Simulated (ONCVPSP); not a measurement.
# Ac ONCV: all-electron and pseudo phase curves

Ac, optimised norm-conserving Vanderbilt (ONCV), made with ONCVPSP 4.0.1 (PBE, scalar-relativistic). Core [Xe] 4f14 5d10 6s2, reference 6p6 6d1 7s2. Waves: 7s: rc 3.70 bohr, ncon 4, nbas 8, qcut 1.4 1/bohr, 2 projectors, debl 1.4 Ha; 6p: rc 2.60 bohr, ncon 4, nbas 8, qcut 6.3 1/bohr, 1 projector; 6d: rc 3.20 bohr, ncon 4, nbas 9, qcut 2.8 1/bohr, 1 projector; f scattering state at 0.05 Ha: rc 3.95 bohr, ncon 4, nbas 8, qcut 3 1/bohr, 2 projectors, debl 0.9 Ha. Local part: polynomial inside 2.35 bohr (lpopt 2, dvloc0 0 Ha). Core correction: Teter function, fcfact 1.75, rcfact 1.45.

In the f channel the program set the typed energies aside and used 0.001, 0.901 Ha.

The phase is arctan(r·R′/R) of the radial function R(r), unwrapped; energies in Ha, scanned from -2 to 5 Ha. A pole is an energy at which the radial function vanishes at the test radius. The pseudo phase is shifted by a multiple of π to meet the all-electron one at the reference energy, and phase errors are pseudo minus all-electron; the curves can meet again beyond the range given. Levels narrower than the energy grid can be missing from the lists of poles.

```tsv
channel	radius (bohr)	reference energy (Ha)	poles, all-electron	poles, pseudo	unbroken range about the reference energy with phases within 0.05 rad	phase error 1 Ha above the reference energy (rad)
s	3.75	-0.14	-1.48, 0.52, 2.97	0.47, 0.65, 2.67, 4.26	-1.4 to 0.5	-3.135
p	2.64	-0.74	-0.33, 3.80	-0.54, 0.05	-0.9 to -0.6	-2.994
d	3.25	-0.08	0.39, 3.01	0.38, 2.60	below 1.0	-0.035
f	4.01	0.00	0.04, 1.10, 2.89	0.04, 1.10, 4.28	below 0.3	+0.001
```

Note: ghosts flagged at negative energy: p at -11.6 eV; GHOST(+) flagged for s at 15.9 eV. A true bound ghost makes a file unfit for plane-wave use.

Phases in the f channel:

```tsv
E (Ha)	all-electron	pseudo
-1.98	1.432	1.432
-1.80	1.425	1.424
-1.62	1.417	1.416
-1.44	1.407	1.406
-1.26	1.395	1.394
-1.08	1.380	1.379
-0.90	1.361	1.359
-0.72	1.334	1.333
-0.54	1.296	1.295
-0.36	1.231	1.231
-0.18	1.071	1.073
0.00	-1.159	-1.159
0.18	-2.036	-2.022
0.36	-2.965	-2.896
0.54	-4.167	-4.147
0.72	-4.493	-4.490
0.90	-4.624	-4.624
1.08	-4.706	-4.704
1.26	-4.777	-4.767
1.44	-4.868	-4.832
1.62	-5.061	-4.917
1.80	-6.084	-5.068
1.98	-7.429	-5.471
2.16	-7.656	-6.663
2.34	-7.742	-7.350
2.52	-7.790	-7.558
2.70	-7.824	-7.651
2.88	-7.853	-7.705
3.06	-7.880	-7.741
3.24	-7.911	-7.767
3.42	-7.950	-7.787
3.60	-8.014	-7.804
3.78	-8.161	-7.819
3.96	-8.926	-7.832
4.14	-10.524	-7.844
4.32	-10.783	-7.857
4.50	-10.867	-7.870
4.68	-10.911	-7.886
4.86	-10.939	-7.906
```

Cost: the ONCVPSP run behind this took 3.9 s of wall time on one thread (processor not recorded).
